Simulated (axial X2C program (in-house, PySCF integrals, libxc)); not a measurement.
# Worked dissociation energy of RaP⁺: PW91, with spin–orbit coupling

Computed with an axial X2C code built on PySCF integrals. Two-component (2c) means X2C with spin–orbit coupling and atomic mean-field two-electron Coulomb and Gaunt terms. Basis: Ra dyall-v3z [15s17p11d7f], P dyall-v3z [8s7p2d1f] (cores contracted in-house); Gaussian nuclei, density fitting, unrestricted open shells. Masses: Ra 226.025 u, P 30.974 u.

Molecular state: Ω = 1 (⟨Sz⟩ = 1.00, ⟨Lz⟩ = 0.00 at PW91).

```
E(Ra+) (2M_J = 1) : -25001.746352 hartree
E(P) (2M_J = 3)   : -342.039748 hartree
E(RaP⁺) at Re     : -25343.844295 hartree
ωe                : 223.6 cm⁻¹
ωexe              : 0.734 cm⁻¹
```

**Question.** Work out De and D0.

**Answer.** De = -25001.746352 + (-342.039748) − (-25343.844295) = 0.05820 hartree = 1.584 eV. The zero-point energy is ωe/2 − ωexe/4 = 112 cm⁻¹ = 0.014 eV, so D0 = 1.570 eV.

Occupations by symmetry block were frozen at the best pattern of an incomplete PBE0 search. Dissociation energies refer to the lowest single-determinant-based atoms at the same level and basis. Density functionals use the spin component along the axis (collinear). Other states lie close and PBE0, whose exact exchange favours high spin, may order them wrongly; the determinant shown need not be the ground state. The nearest other 2c determinant of the search, Ω = 2, lies 0.59 eV up at the distance of the search. With several unpaired electrons one determinant need not be a pure state. Open-shell Ω = 0 determinants with evenly filled partner blocks cannot be reached by this program, so the Ω shown need not be the lowest component. This is the Ω = 1 component of a π² triplet; the 0⁺ component is not one determinant and can lie lowest.

Each atomic determinant is the lowest at this level and need not be a pure J level. Totals compare only within one Hamiltonian and basis.

Timing: the run behind this (2 atoms in its input) took 7.4 s (wall time) on one thread of Arm Neoverse N1. The host was shared with other jobs, which can slow a run.
